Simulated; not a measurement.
Results of a calculation; reference values are marked as such.
All-electron atom: Fm in [Rn] 5f12 7s2.

Level of theory: Dirac Kohn-Sham, PBEsol, spin-unpolarised, spherical densities, point nucleus; open shells are shared between the two j in proportion to 2j + 1 (a radial shooting solver on a logarithmic mesh with Libxc functionals).

Energy parts (hartree):
total: -34914.9948
kinetic: 45281.0202
electron-nucleus: -92505.4968
Hartree: 12862.8376
exchange-correlation: -553.3559

Orbitals (lengths in bohr, moments of r in powers of bohr; r(90%) holds 90 % of the orbital's charge):
orbital,occ.,eigenvalue (hartree),<r>,r(90%),<1/r>,<r^4>
1s1/2,2,-5237.617,0.01197,0.0224,144.9,1.231e-07
2s1/2,2,-1010.506,0.04937,0.0787,37.35,0.00001596
2p1/2,2,-976.3560,0.03949,0.0677,37.15,8.899e-06
2p3/2,4,-761.2479,0.05090,0.0828,25.12,0.00001969
3s1/2,2,-261.5683,0.1292,0.191,13.40,0.0005679
3p1/2,2,-246.1613,0.1208,0.184,13.27,0.0004748
3p3/2,4,-195.5121,0.1412,0.212,10.07,0.0008442
3d3/2,4,-172.1726,0.1211,0.188,9.976,0.0005223
3d5/2,6,-162.4589,0.1270,0.196,9.395,0.0006117
4s1/2,2,-69.68679,0.2788,0.400,5.743,0.01107
4p1/2,2,-62.60377,0.2760,0.400,5.619,0.01106
4p3/2,4,-48.85042,0.3149,0.454,4.522,0.01841
4d3/2,4,-37.92153,0.3085,0.456,4.351,0.01839
4d5/2,6,-35.48509,0.3196,0.471,4.146,0.02101
4f5/2,6,-21.07796,0.3023,0.464,3.908,0.01955
4f7/2,8,-20.40120,0.3076,0.472,3.831,0.02083
5s1/2,2,-15.97993,0.5666,0.799,2.606,0.1803
5p1/2,2,-13.06834,0.5840,0.830,2.489,0.2088
5p3/2,4,-9.49896,0.6659,0.946,2.067,0.3533
5d3/2,4,-5.30419,0.7281,1.06,1.848,0.5454
5d5/2,6,-4.77788,0.7562,1.10,1.765,0.6368
5f5/2,5.14286,-0.21869,1.104,1.78,1.228,5.858
5f7/2,6.85714,-0.14681,1.155,1.89,1.183,8.026
6s1/2,2,-2.19711,1.254,1.79,1.078,4.496
6p1/2,2,-1.33834,1.402,2.03,0.9510,7.480
6p3/2,4,-0.79953,1.697,2.48,0.7612,16.78
7s1/2,2,-0.15054,3.824,5.68,0.3273,449.8

The highest occupied level is 5f7/2 at -3.995 eV. For comparison, the ionisation energy in NIST's Atomic Spectra Database is 6.5 eV (semi-empirical). In exact Kohn-Sham theory the highest level is minus the ionisation energy, but local and semilocal functionals leave it too shallow, through self-interaction and a potential that decays too fast; potentials with the right tail come closer. The density falls to 0.001 e/bohr^3 at r = 5.01 bohr.

Beside tabulated values, note that spin-unpolarised runs miss the spin-polarisation part of the exchange energy of open shells.

Run time: the run behind this took 0.22 s on one thread (processor not recorded).
